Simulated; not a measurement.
Relaxation path of CH6AlN (intended: SMILES C[NH][AlH2]) (torsions set: H4-C1-N2-Al3 = 0 deg, C1-N2-Al3-H8 = -120 deg). Level of theory: PBE/def2-TZVP, restricted as run.

SMILES: C[NH][AlH2]
```xyz
9

C     -0.1429     1.0375     0.6675
N      0.8356     0.0684     0.1835
Al    -0.0478    -1.4212    -0.6533
H     -1.1654     0.6742     0.4321
H     -0.0015     2.0157     0.1593
H     -0.0619     1.1686     1.7695
H      1.4093     0.5352    -0.5556
H      0.1589    -2.8965    -0.0784
H     -0.9842    -1.1819    -1.9246
```
Charge 0, spin multiplicity 1.

Energy above the end point at the optimiser's evaluations (trial steps that it rejected included):

```
evaluation | kcal/mol
        1 | ############################## 19.78
        2 | ######################### 16.42
        3 | ###################### 14.69
        4 | ################### 12.34
        5 | ############# 8.81
        6 | ########### 7.31
        7 | ##### 2.98
        8 | # 0.86
        9 |  0.09
       10 |  0.06
       11 |  0.00
       12 |  0.00
       13 |  0.00
       14 |  0.00
```

Distances along the way (Å):

```
evaluation  N2–Al3  N2–H7  C1–H4
----------  ------  -----  -----
1             1.92   1.05   1.11
3             1.81   1.03   1.12
6             1.78   1.08   1.10
8             1.78   1.02   1.10
11            1.78   1.02   1.10
14            1.78   1.02   1.10
```

Outcome: the intended bonds are there; minimum (Cs).
